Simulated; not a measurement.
Reactions of `[CH3][Ge][O][SiH3]`.

Program: an electronic-structure code. Geometries: PBE0-D4/def2-TZVP. ΔE: electronic, gas phase. CCSD(T)/CBS is the MP2 limit (def2-TZVPP, def2-QZVPP) plus CCSD(T) − MP2 in def2-TZVPP, frozen cores. This one scheme is used for every species. Functionals use def2-TZVPP. For Br, Ge outer-core shells are correlated without core-valence functions, which leaves a few kJ/mol of doubt a bond. Scalar relativity is left out up to krypton. Each species was taken in one conformer, which may not be the lowest.

| reaction | ωB97X-V (eV) | B2PLYP (eV) | HF/CBS(def2) (eV) | CCSD(T)/CBS(def2) (eV) |
| --- | --- | --- | --- | --- |
| `[CH3][Ge][O][SiH3]` → `[GeH3][SiH]1CO1` | 1.90 | 2.09 | 2.39 | 2.04 |
| `[CH3][Ge][O][SiH3]` → `[OH][GeH]1[CH2][SiH2]1` | 1.77 | 1.93 | 2.29 | 1.80 |
| `[CH3][Ge][O][SiH3]` + H–F → `[F][Ge][O][SiH3]` + CH₄ | -1.70 | -1.70 | -1.77 | -1.54 |
| `[CH3][Ge][O][SiH3]` + HCl → `[SiH3][O][Ge][Cl]` + CH₄ | -1.66 | -1.70 | -1.72 | -1.62 |
| `[CH3][Ge][O][SiH3]` → `O[CH]1[SiH2][GeH2]1` | 3.10 | 3.30 | 3.72 | 3.17 |
| `[CH3][Ge][O][SiH3]` + `CO[SiH](N)Br` → `[CH3][Ge][NH2]` + `CO[SiH](Br)O[SiH3]` | -0.40 | -0.41 | -0.45 | -0.45 |
| `[CH3][Ge][O][SiH3]` + H₂O → `[CH3][Ge][OH]` + silanol | 0.12 | 0.11 | 0.16 | 0.18 |
| `[CH3][Ge][O][SiH3]` + `O[Si](O)(F)Cl` → `[CH3][Ge][Cl]` + `O[Si](O)(F)O[SiH3]` | -0.65 | -0.68 | -0.88 | -0.68 |
| `[CH3][Ge][O][SiH3]` + H₂O → `[OH][Ge][O][SiH3]` + CH₄ | -1.32 | -1.36 | -1.34 | -1.23 |
| `[CH3][Ge][O][SiH3]` + `O[Si]F` → `[OH][Ge][O][SiH3]` + `C[Si]F` | 0.48 | 0.49 | 0.53 | 0.51 |

Largest T1 diagnostic: 0.015, for `[OH][Ge][O][SiH3]`.

Wall times of runs on species here (2 to 13 atoms): PBE0-D4/def2-TZVPP single point (21 runs), 0.15 to 7.5 s each on 2 to 4 threads, plus one NVIDIA H100 GPU for one of the runs; PBE0-D4/def2-TZVP vibrational analysis (15 runs), 0.8 s to 7.9 min each on 2 to 4 threads. They ran on various AMD EPYC, Arm Neoverse and Intel Xeon processors (where recorded). Some hosts and some GPUs were shared with other jobs. The program was a development build.
